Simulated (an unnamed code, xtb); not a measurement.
**C6H4ClF: 5 structures ranked**

5 gas-phase structures of C6H4ClF, from a drawn sample of its isomers (lower ones may exist). Each was relaxed with GFN2-xTB:

A. `FC1=C[C@@H]2C=C(Cl)[C@H]12`, a singlet
B. `C=C1C=C(Cl)C=C1F`, a singlet
C. `FC1=CC=C/C1=C/Cl`, a singlet
D. `C=C1C=C(Cl)/C1=C/F`, a singlet
E. `FC1=C(Cl)[C@H]2[C@H]3[C@@H]1[C@@H]23`, a singlet

Q: Which do you expect lowest at r2SCAN-D4/def2-SVP, and how would the others follow?

A: Calculated order at r2SCAN-D4/def2-SVP: B (0.000), C (0.059), D (1.310), E (1.783), A (1.803) eV. Less than 1 kcal/mol parts E and A, so the order within that pair means little.

Energies above the lowest of each column, in eV; the last columns are at B3LYP/def2-SVP geometries and were run for some of them only (a dash: not run or not comparable):

```
structure  GFN2-xTB  HF/STO-3G  r2SCAN-D4/def2-SVP  B3LYP/def2-SVP  CCSD(T)/def2-SVP + ΔMP2/def2-TZVPP
        B     0.000      0.000               0.000           0.000                               0.000
        C     0.061      0.136               0.059           0.063                               0.094
        D     1.170      1.678               1.310           1.250                               1.280
        E     1.007      1.116               1.783               –                                   –
        A     1.243      1.211               1.803               –                                   –
```

Every level run on B puts it lowest or level with the lowest. Frequencies (GFN2-xTB) were run for B, C, D alone. ΔMP2 is the change of the MP2 energy from the smaller to the larger basis.

Over these structures GFN2-xTB departs from r2SCAN-D4/def2-SVP by 0.299 eV on average once a common shift is removed. The r2SCAN-D4/def2-SVP energy: about 3.3 s on a shared host (unnamed code).

Hardware for the timed runs behind this: 4 threads of Arm Neoverse N1. The machines were shared, and the unnamed code was a development build.
